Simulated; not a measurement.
`CC1=CC(C)=[O+][B-](O)(F)O1` + `OB(Cl)Cl` → `CC1=CC(C)=[O+][B-](Cl)(Cl)O1` + `OB(O)F`  (substitution at a C–O bond)

Calculated with an electronic-structure code (gas phase, PBE0-D4/def2-TZVP geometries, no zero-point term in ΔE). CBS: MP2 limit from def2 TZ/QZ plus the TZ coupled-cluster correction, frozen cores. This one scheme is used for every species. Functionals use def2-TZVPP. B3LYP here is the variant with VWN-RPA as its local correlation; programs differ in this. Each species was taken in one conformer, which may not be the lowest.

```json
{"level": "CAM-B3LYP-D4", "ΔE (eV)": "-0.36"}
{"level": "BLYP", "ΔE (eV)": "-0.25"}
{"level": "B3LYP", "ΔE (eV)": "-0.29"}
{"level": "MP2/def2-TZVPP", "ΔE (eV)": "-0.38"}
```

Problem. What does CCSD(T)/CBS give? (Best estimate.)

Solution. Computed: -0.38 eV. The listed levels differ from it by 0.02, 0.13, 0.09, 0.00 eV.

Largest T1 diagnostic among the species: 0.016.

From PBE to PBE0 (25 % exact exchange), in def2-TZVPP and without D4, ΔE moves by −0.04 eV. The D4 term adds −0.08 eV with B3LYP and −0.05 eV with PBE0; it sums over pairs of atoms, weighted by their polarisabilities, and B3LYP, whose exchange is more repulsive, gets the larger term. At CCSD(T), def2-SVP lies +0.09 eV from the extrapolated value and def2-TZVPP +0.05 eV.

CCSD(T)/CBS has its own doubt, a few kJ/mol and more with outer-core shells, so smaller differences from it don't rank the levels.

Wall-clock times of runs on species here (5 to 18 atoms): PBE0-D4/def2-TZVPP single point (4 runs), 1.2 to 12 s each on 2 to 5 threads, plus one NVIDIA H100 GPU for 2 of the runs; PBE0-D4/def2-TZVP vibrational analysis (2 runs), 36 to 54 s each on 2 threads. The processor was AMD EPYC 7R13 (where recorded). Some hosts and some GPUs were shared, so the times are rough. The program was a development build.
